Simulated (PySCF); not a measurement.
# Electron correlation in Mt⁹⁵⁺ (meitnerium, charge +95)

[Ne] 3s2 3p2, high-spin 3P determinant. Calculation: PySCF 2.14, in an uncontracted even-tempered set (16 s from 41 bohr⁻², ratio 2.5; 13 p from 53 bohr⁻², ratio 2.5; 4 d from 200 bohr⁻², ratio 2.7; 4 f from 290 bohr⁻², ratio 2.7); the spin-free X2C one-electron Hamiltonian (Gaussian nucleus). Frozen: 1s2; 12 electrons correlated; the 18 highest virtual orbitals of each spin left out.

```
  level  correlation energy (mhartree)
   CCSD                        -605.37
    (T)                          -0.13
CCSD(T)                        -605.50
```

Diagnostics: T1 = 6.3e-05, D1 = 0.0002, largest double amplitude 0.010.

Task: Is a single reference adequate?

Result: Yes, within this model without spin-orbit coupling: T1 lies below 0.03 and no double amplitude reaches 0.07.

At this charge the one-electron X2C treatment keeps the bare 1/r₁₂, with no two-electron picture change or Breit term. The effect here is smaller than on the frozen 1s shell; and a scalar Hamiltonian misses the large spin-orbit splitting of the p shells, which matters for ns² → np² pairs.

Spin-orbit coupling is strong in this species, so the high-spin LS determinant is a model state.
